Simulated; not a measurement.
Which isomer of C2HOSn+ gives these data?

These gas-phase data were calculated for one isomer of C2HOSn+ at PBE0-D3(BJ)/def2-SVP (harmonic, unscaled wavenumbers; equilibrium rotational constants with average atomic masses):

```
rotational constants            : 1.45 GHz
all wavenumbers above 1500 cm⁻¹ : 3472, 2244
```

Candidates:

(1) `C#C[O+]=[Sn]`, a singlet
(2) `O[C+]=[C]=[Sn]`, a singlet

Problem. Which candidate do the data belong to?

Solution. Candidate (1). The band at 3472 cm⁻¹ lies where the ≡C–H stretch is expected; (2) has no mode between 3300 and 3560 cm⁻¹.

The same quantities for all candidates:

```
     rotational constants (GHz)  wavenumbers above 1500 cm⁻¹  E above the lowest, PBE0-D3(BJ)/def2-SVP (kcal/mol)
(1)                        1.45                   3472, 2244                                                  3.8
(2)           643, 1.242, 1.239                   3737, 2256                                                  0.0
```

Harmonic stretches to hydrogen usually lie a few per cent above observed fundamentals. Each candidate is one conformer. Atoms past krypton carry core potentials. Programs: an electronic-structure code.

Timing: 4 timed runs behind this (inputs of 5 atoms) took 34 s to 2.2 min of wall time each, on one thread of Intel Xeon at 2.5 GHz (Skylake/Cascade Lake). Launch command: `dft run input.yaml --threads 1 --pin off --max-ram 2610MiB --events-out events.jsonl --progress --plain --runs-dir runs`. The hosts were shared, so the times are rough. The program was a development build.
